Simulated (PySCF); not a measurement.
C2H3AlBrCl. Atoms are numbered in the order given.

```xyz
8

Al    -0.1759    -0.6359     0.0000
Cl     1.2280    -2.2113     0.0000
Br     0.5988     1.4932     0.0000
C     -2.0840    -0.9600     0.0000
C     -2.9742     0.0578     0.0000
H     -2.4782    -1.9940     0.0000
H     -4.0666    -0.1124     0.0000
H     -2.6533     1.1152     0.0000
```
Charge 0, spin multiplicity 1.

Coordinates come from a PBE-D3(BJ)/def2-SVP optimisation. The structure was generated by enumeration; whether it is a known compound was not checked. Other conformers were not sampled.

Calculation: ωB97X/def2-TZVP (PySCF).

ESP charges are fitted to the potential on shells at 1.4 to 2.0 van der Waals radii. Atomic charges (e):

```tsv
atom	meta-Löwdin	ESP fit	IAO	Löwdin	Mulliken
Al1	0.85	0.60	0.95	-0.48	0.57
Cl2	-0.33	-0.26	[?]	0.29	-0.24
Br3	-0.31	-0.22	[?]	0.28	-0.21
C4	-0.41	-0.19	[?]	-0.32	-0.30
C5	-0.17	-0.40	-0.23	-0.17	-0.25
H6	0.13	0.10	0.16	0.15	0.15
H7	0.12	0.20	0.15	0.12	0.14
H8	0.12	0.16	0.15	0.13	0.14
```

Task: What belongs in the gaps? (An estimate is asked for; the answer gives what the named calculation found.)

Result: 
- Cl2, IAO: -0.36
- Br3, IAO: -0.30
- C4, IAO: -0.52
